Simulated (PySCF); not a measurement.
Si3GeH9F

The system: Si3GeH9F, a small molecule; neutral, singlet. The structure, one conformer, was relaxed in the gas phase by PBE0-D3(BJ)/def2-SVP. No frequency run checks that it is a minimum.

SMILES: [F][Ge]([SiH3])([SiH3])[SiH3]

```xyz
14

Ge    0.083   -0.339    0.438
Si   -1.716    1.105    1.060
Si    2.138    0.831    0.093
Si   -0.480   -1.721   -1.429
F     0.355   -1.414    1.814
H    -1.360    1.896    2.276
H    -2.951    0.307    1.323
H    -1.967    2.039   -0.081
H     1.932    1.805   -1.024
H     2.528    1.573    1.329
H     3.222   -0.124   -0.284
H     0.633   -2.670   -1.731
H    -1.736   -2.483   -1.166
H    -0.688   -0.818   -2.605
```
Atoms count from 1 in this order.

Shieldings: GIAO PBE0/pcSseg-1. Shifts are against computed references at the same level: H TMS (σ 31.27 ppm), Si TMS (σ 352.0 ppm). Core levels by delta-SCF with SCAN, pcX-2 on the ionised atom and pcseg-1 elsewhere, spin-free X2C (2p3/2 is the spin-free 2p value less a third of a first-order spin-orbit splitting); from the vacuum level, for chosen atoms.

Question: Give the shieldings and core levels atom by atom.

Answer: 
```csv
atoms,bonded to,σ (ppm),δ (ppm),core level (eV)
Ge1,1 F + 3 Si,1250.6,-,-
Si2 Si3 Si4,1 Ge + 3 H,448.1,-96.1,2p3/2 106.61
F5,1 Ge,468.5,-,1s 690.51
H6 H7 H8,1 Si,27.41,3.85,-
H9 H10 H11,1 Si,27.41,3.85,-
H12 H13 H14,1 Si,27.42,3.85,-
```

Values are those of this one static structure, with the three H of a rotating XH3 group averaged; atoms that internal rotation interchanges would show their mean in an NMR spectrum.

Question: By CAM-B3LYP/def2-SVPD (TDDFT singlets, Tamm-Dancoff triplets, ionisation by delta-SCF), where does absorption start, and what does vertical ionisation take?

Answer: The lowest singlet lies at 5.63 eV (f 0.008), the strongest of the first 6 at 6.87 eV (f 0.022), the lowest triplet at 5.07 eV; vertical ionisation takes 9.72 eV.

Shieldings and excitations lack spin-orbit coupling, which matters at and next to atoms heavier than Zn.

The 3 runs behind this took 94 s in all, one thread each of AMD EPYC 9R45 96-Core on a shared host, launched as `OMP_NUM_THREADS=1 python cluster_run.py task.json out`.
